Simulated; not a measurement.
The numbers below are computed, except where a source is named.
All-electron atom: Cs XXI in [Ar] 3d10 4s2 4p5. Code: a radial shooting solver on a logarithmic mesh with Libxc functionals. Model: scalar-relativistic Kohn-Sham, SCAN, spin-unpolarised, spherical densities, finite nucleus; meta-GGA in the generalised Kohn-Sham scheme; Fermi nuclear charge, rms radius 4.8041 fm.

Normalised radial functions P(r) = r R(r), r in bohr:

r              4s
0.003528   0.2156
0.004485   0.2529
0.005747   0.2926
0.007364   0.3298
0.009362   0.3577
0.012      0.3694
0.01537    0.3520
0.01954    0.2942
0.02504    0.1802
0.03209    0.0062
0.0408    -0.2066
0.05228   -0.4309
0.067     -0.5819
0.08517   -0.5634
0.1091    -0.3014
0.1399     0.1811
0.1778     0.6731
0.2278     0.8934
0.292      0.5568
0.3712    -0.2476
0.4756    -1.1295
0.6095    -1.5082
0.7748    -1.2304
0.9929    -0.6373
1.272     -0.1989
1.617     -0.0362
2.073     -0.0030

4s: eigenvalue -690.24 eV, 3 radial nodes at r = 0.0323, 0.128, 0.348 bohr, <r> = 0.638 bohr, 90 % of the charge inside 0.904 bohr.

The calculation behind this took 0.12 s of wall time on one thread (processor not recorded).
